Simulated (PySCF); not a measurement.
Species: hydrogen fluoride with 1 CH3OH, CH5FO, net charge 0, singlet state. SMILES: CO.F
Geometry from a B3LYP-D3(BJ)/def2-TZVP (unnamed code) optimisation:
```
O
H 1 0.9632
C 1 1.4338 2 109.55
H 3 1.0873 1 106.44 2 -179.38
H 3 1.0917 4 109.16 1 119.64
H 3 1.0923 4 108.99 5 120.05
H 1 1.6443 2 113.28 3 -123.90
F 7 0.9497 1 173.34 2 103.94
```

Dispersion corrections to the total energy (kcal/mol) from the dftd3 and dftd4 libraries through PySCF: D3(BJ) without and D4 with the three-body term, each with the damping fitted for the functional named.

```tsv
functional	D3(BJ)	D4
BLYP	-3.73	-3.44
HSE06	-1.02	-1.14
PBE0	-1.51	-1.25
LC-wPBE	(withheld)	-1.64
BP86	-2.56	(withheld)
BHLYP	-2.19	-1.52
PW6B95	-0.74	(withheld)
```

### Question
Some entries are withheld; supply them.

### Answer

- LC-wPBE, D3(BJ): -1.55
- BP86, D4: -1.89
- PW6B95, D4: -1.27
